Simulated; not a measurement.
Results of a calculation; reference values are marked as such.
Ce2+, configuration [Kr] 4d10 4f2 5s1.5 5p6 6p0.5 (fractional occupations, a model configuration).

Level of theory: Dirac Kohn-Sham, HCTH/407, spin-unpolarised, spherical densities, finite nucleus; open shells are shared between the two j in proportion to 2j + 1; Fermi nuclear charge, rms radius 4.8771 fm (a radial shooting solver on a logarithmic mesh with Libxc functionals).

Energy parts (hartree):
| part | energy |
|---|---|
| total | -8868.7783 |
| kinetic | 9512.5024 |
| electron-nucleus | -21578.7343 |
| Hartree | 3412.9642 |
| exchange-correlation | -215.5106 |

Orbitals (lengths in bohr, moments of r in powers of bohr):
orbital      occ.  eigenvalue (hartree)      <r>  small-component weight
1s1/2           2             -1478.476  0.02458                4.60e-02
2s1/2           2             -237.2279   0.1047                1.00e-02
2p1/2           2             -224.1205  0.08793                1.00e-02
2p3/2           4             -207.7071  0.09413                9.44e-03
3s1/2           2             -51.38670   0.2782                3.07e-03
3p1/2           2             -45.82015   0.2678                3.01e-03
3p3/2           4             -42.58757   0.2800                2.85e-03
3d3/2           4             -32.83873   0.2509                2.73e-03
3d5/2           6             -32.14236   0.2547                2.68e-03
4s1/2           2             -10.69207   0.6380                9.43e-04
4p1/2           2              -8.62201   0.6569                8.77e-04
4p3/2           4              -7.93122   0.6843                8.22e-04
4d3/2           4              -4.52891   0.7411                6.77e-04
4d5/2           6              -4.40822   0.7510                6.62e-04
5s1/2         1.5              -1.96052    1.527                2.06e-04
5p1/2           2              -1.40072    1.706                1.65e-04
5p3/2           4              -1.30115    1.784                1.52e-04
4f5/2    0.857143              -0.62772    1.138                3.26e-04
4f7/2     1.14286              -0.61623    1.151                3.21e-04
5d3/2           0              -0.57375    2.551                7.54e-05
5d5/2           0              -0.56439    2.589                7.33e-05
6s1/2           0              -0.53224    3.743                3.90e-05
6p1/2    0.166667              -0.41086    4.385                2.91e-05
6p3/2    0.333333              -0.39642    4.533                2.76e-05

The highest occupied level is 6p3/2 at -10.787 eV. The configuration is held as typed, so some empty levels lie below it. The density falls to 0.001 e/bohr^3 at r = 4.07 bohr. Summed over all electrons, <r^2> = 51.61 bohr^2, which gives a Langevin (diamagnetic) susceptibility term of -40.9 x 10^-6 cm^3/mol. The electron density at the nucleus is 3.823e+05 e/bohr^3.

Cost: the calculation behind this needed 0.12 s on one thread (processor not recorded).
